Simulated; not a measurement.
**Nudged elastic band run: Cl₃FH₂OSi**

input.yaml

```yaml
crystal:
  periodic: [false, false, false]
  atoms:
    - { symbol: Si, position_ang: [-0.155783, 0.140294, -0.111187] }
    - { symbol: O, position_ang: [-0.033449, -0.0965, 1.529934] }
    - { symbol: H, position_ang: [-0.766825, 0.209099, 2.080831] }
    - { symbol: Cl, position_ang: [1.725704, 0.371094, -0.843601] }
    - { symbol: Cl, position_ang: [-1.268116, 1.841164, -0.415019] }
    - { symbol: Cl, position_ang: [-1.093125, -1.433842, -1.010341] }
    - { symbol: F, position_ang: [1.405481, -2.280612, 1.485144] }
    - { symbol: H, position_ang: [0.927813, -1.536296, 1.791839] }
basis:
  gaussian: { orbitals: def2-SVP }
hamiltonian:
  xc: b3lyp
  dispersion: d4
neb:
  order_check: false
  images: 5
  f_tol: 0.05
  max_iterations: 60
  final_atoms:
    - { symbol: Si, position_ang: [0.5046019, -0.08556479, -0.44923174] }
    - { symbol: O, position_ang: [-0.70189361, -0.4286927, 2.38387681] }
    - { symbol: H, position_ang: [-1.1940331, -1.23899548, 2.18996835] }
    - { symbol: Cl, position_ang: [1.60727588, -0.0440392, -2.17305149] }
    - { symbol: Cl, position_ang: [-0.03744477, 1.80871376, 0.03785714] }
    - { symbol: Cl, position_ang: [-1.09678721, -1.32375289, -0.74457564] }
    - { symbol: F, position_ang: [1.47250765, -0.72323319, 0.67416546] }
    - { symbol: H, position_ang: [0.18747327, -0.7500345, 2.58859112] }
  initial_path:
    images:
      - { positions_ang: [[-0.155783, 0.140294, -0.111187], [-0.033449, -0.0965, 1.529934], [-0.766825, 0.209099, 2.080831], [1.725704, 0.371094, -0.843601], [-1.268116, 1.841164, -0.415019], [-1.093125, -1.433842, -1.010341], [1.405481, -2.280612, 1.485144], [0.927813, -1.536296, 1.791839]] }
      - { positions_ang: [[-0.10718839, 0.09812767, -0.07061594], [-0.01281838, -0.07626944, 1.69980797], [-0.80289579, 0.03137473, 2.18284976], [1.81207104, 0.25682396, -0.80791813], [-1.1864722, 1.8174847, -0.48900615], [-1.07198813, -1.52423883, -0.91416511], [1.26521891, -2.02031323, 1.17375105], [0.84577294, -1.36858856, 1.73289656]] }
      - { positions_ang: [[-0.05859378, 0.05596134, -0.03004489], [0.00781224, -0.05603888, 1.86968195], [-0.83896659, -0.14634953, 2.28486853], [1.89843807, 0.14255393, -0.77223527], [-1.10482839, 1.79380539, -0.5629933], [-1.05085127, -1.61463567, -0.81798923], [1.12495683, -1.76001447, 0.8623581], [0.76373289, -1.20088111, 1.67395411]] }
      - { positions_ang: [[-0.00999917, 0.01379502, 0.01052617], [0.02844286, -0.03580832, 2.03955592], [-0.87503738, -0.3240738, 2.38688729], [1.98480511, 0.02828389, -0.7365524], [-1.02318459, 1.77012609, -0.63698045], [-1.0297144, -1.7050325, -0.72181334], [0.98469474, -1.4997157, 0.55096514], [0.68169283, -1.03317367, 1.61501167]] }
      - { positions_ang: [[0.16153452, -0.01932492, -0.14272647], [-0.21500263, -0.16676978, 2.15432955], [-0.98136929, -0.62904769, 2.32124764], [1.85896203, 0.00417619, -1.21538543], [-0.69460465, 1.78298865, -0.41203459], [-1.05207201, -1.57793929, -0.72940077], [1.14729905, -1.2408882, 0.59203192], [0.51695297, -0.93879395, 1.93953815]] }
      - { positions_ang: [[0.33306821, -0.05244486, -0.2959791], [-0.45844812, -0.29773124, 2.26910318], [-1.0877012, -0.93402159, 2.25560799], [1.73311895, -0.0199315, -1.69421846], [-0.36602471, 1.7958512, -0.18708873], [-1.07442961, -1.45084609, -0.73698821], [1.30990335, -0.9820607, 0.63309869], [0.35221312, -0.84441423, 2.26406464]] }
      - { positions_ang: [[0.5046019, -0.08556479, -0.44923174], [-0.70189361, -0.4286927, 2.38387681], [-1.1940331, -1.23899548, 2.18996835], [1.60727588, -0.0440392, -2.17305149], [-0.03744477, 1.80871376, 0.03785714], [-1.09678721, -1.32375289, -0.74457564], [1.47250765, -0.72323319, 0.67416546], [0.18747327, -0.7500345, 2.58859112]] }
```

Command:

```bash
$ dft run input.yaml --threads 4 --pin off --max-ram 5120MiB --backend cpu --events-out ev --progress --plain --runs-dir out
```

Output, in part (warnings, iteration lines, the closing report on the highest movable image, with atoms numbered from 0):

```
NEB end point (image 0): max|allowed force component| = 7.173e-3 eV/Å (the criterion of neb.relax_end_points is 1.000e-2)
NEB end point (image 6): max|allowed force component| = 2.438e-2 eV/Å (the criterion of neb.relax_end_points is 1.000e-2)
NEB iter   1: max|band force component| = 5.173e0 eV/Å  barrier→ = 3.1681 eV  barrier← = 3.4315 eV  Δτ_max = 0.2000 Å  (176 SCF iters)
NEB iter   2: max|band force component| = 1.636e0 eV/Å  barrier→ = 1.6903 eV  barrier← = 1.9537 eV  Δτ_max = 0.1992 Å  (149 SCF iters)
NEB iter   3: max|band force component| = 1.264e0 eV/Å  barrier→ = 1.1480 eV  barrier← = 1.4114 eV  Δτ_max = 0.1941 Å  (140 SCF iters)
NEB iter   4: max|band force component| = 1.045e0 eV/Å  barrier→ = 0.8647 eV  barrier← = 1.1281 eV  Δτ_max = 0.1231 Å  (137 SCF iters)
NEB iter   5: max|band force component| = 7.421e-1 eV/Å  barrier→ = 0.7988 eV  barrier← = 1.0622 eV  Δτ_max = 0.1529 Å  (133 SCF iters)
NEB iter   6: max|band force component| = 6.649e-1 eV/Å  barrier→ = 0.8299 eV  barrier← = 1.0933 eV  Δτ_max = 0.1568 Å  (134 SCF iters)
NEB iter   7: max|band force component| = 6.710e-1 eV/Å  barrier→ = 0.9294 eV  barrier← = 1.1927 eV  Δτ_max = 0.0813 Å  (134 SCF iters)
NEB iter   8: max|band force component| = 5.825e-1 eV/Å  barrier→ = 0.9573 eV  barrier← = 1.2206 eV  CI = image 2  Δτ_max = 0.1595 Å  (129 SCF iters)
NEB iter   9: max|band force component| = 5.905e-1 eV/Å  barrier→ = 0.9727 eV  barrier← = 1.2361 eV  CI = image 2  Δτ_max = 0.1575 Å  (126 SCF iters)
NEB iter  10: max|band force component| = 3.640e-1 eV/Å  barrier→ = 0.8875 eV  barrier← = 1.1509 eV  CI = image 2  Δτ_max = 0.1138 Å  (130 SCF iters)
NEB iter  11: max|band force component| = 3.612e-1 eV/Å  barrier→ = 0.8395 eV  barrier← = 1.1029 eV  CI = image 2  Δτ_max = 0.0569 Å  (129 SCF iters)
NEB iter  12: max|band force component| = 3.354e-1 eV/Å  barrier→ = 0.8478 eV  barrier← = 1.1111 eV  CI = image 2  Δτ_max = 0.0569 Å  (124 SCF iters)
NEB iter  13: max|band force component| = 3.232e-1 eV/Å  barrier→ = 0.8507 eV  barrier← = 1.1140 eV  CI = image 2  Δτ_max = 0.0569 Å  (124 SCF iters)
NEB iter  14: max|band force component| = 2.581e-1 eV/Å  barrier→ = 0.8413 eV  barrier← = 1.1047 eV  CI = image 2  Δτ_max = 0.0569 Å  (123 SCF iters)
NEB iter  15: max|band force component| = 1.182e-1 eV/Å  barrier→ = 0.8378 eV  barrier← = 1.1012 eV  CI = image 2  Δτ_max = 0.1144 Å  (123 SCF iters)
NEB iter  16: max|band force component| = 1.716e-1 eV/Å  barrier→ = 0.8375 eV  barrier← = 1.1008 eV  CI = image 2  Δτ_max = 0.0564 Å  (128 SCF iters)
NEB iter  17: max|band force component| = 3.306e-2 eV/Å  barrier→ = 0.8365 eV  barrier← = 1.0998 eV  CI = image 2  Δτ_max = 0.0000 Å  (252 SCF iters)
Total energy: -50230.58606372 eV, -1845.9399903277 hartree
Atom 0 at     0.120377    -0.254075     0.000598 Å, force     0.004973    -0.004627     0.002392 eV/Å
Atom 1 at     0.043130    -0.096199     1.789399 Å, force    -0.032206    -0.028699    -0.018313 eV/Å
Atom 2 at    -0.753824     0.233180     2.231337 Å, force     0.014354     0.009743     0.014333 eV/Å
Atom 3 at     1.874435     0.361454    -0.869753 Å, force     0.004943    -0.003706    -0.007982 eV/Å
Atom 4 at    -1.094479     1.455363    -0.264061 Å, force     0.002374    -0.000651    -0.000364 eV/Å
Atom 5 at    -1.045468    -1.638127    -0.993297 Å, force    -0.001382     0.005911     0.002607 eV/Å
Atom 6 at     1.033066    -1.715207     0.834528 Å, force     0.007075     0.020956     0.002087 eV/Å
Atom 7 at     0.564463    -1.131989     1.778850 Å, force    -0.000132     0.001074     0.005241 eV/Å
Dipole moment:    -0.200807    -0.019150     0.707663 e Å
```

The run converged. A vibrational analysis at the climbing image gives one clearly imaginary mode, 815i cm⁻¹: a first-order saddle point. The orbitals stay closed-shell, which can raise the energy where a bond breaks towards radicals; this wasn't checked here.

Final band (atoms are numbered from 1 in the order of the input):

| image | path coordinate (Å) | energy (eV) | Si1–O2 (Å) | F7–H8 (Å) | Si1–F7 (Å) |
| --- | --- | --- | --- | --- | --- |
| 0 | 0.00 | 0.00 | 1.66 | 0.94 | 3.29 |
| 1 | 0.71 | 0.19 | 1.68 | 0.95 | 2.58 |
| 2 | 1.42 | 0.84 | 1.80 | 1.20 | 1.91 |
| 3 | 2.46 | 0.30 | 2.02 | 2.17 | 1.66 |
| 4 | 3.49 | 0.04 | 2.50 | 2.47 | 1.62 |
| 5 | 4.53 | -0.23 | 2.90 | 2.63 | 1.61 |
| 6 | 5.56 | -0.26 | 3.10 | 2.31 | 1.61 |

Run time: 2.5 min on 4 threads of Arm Neoverse V1, on a shared host, peak memory 0.29 GiB.
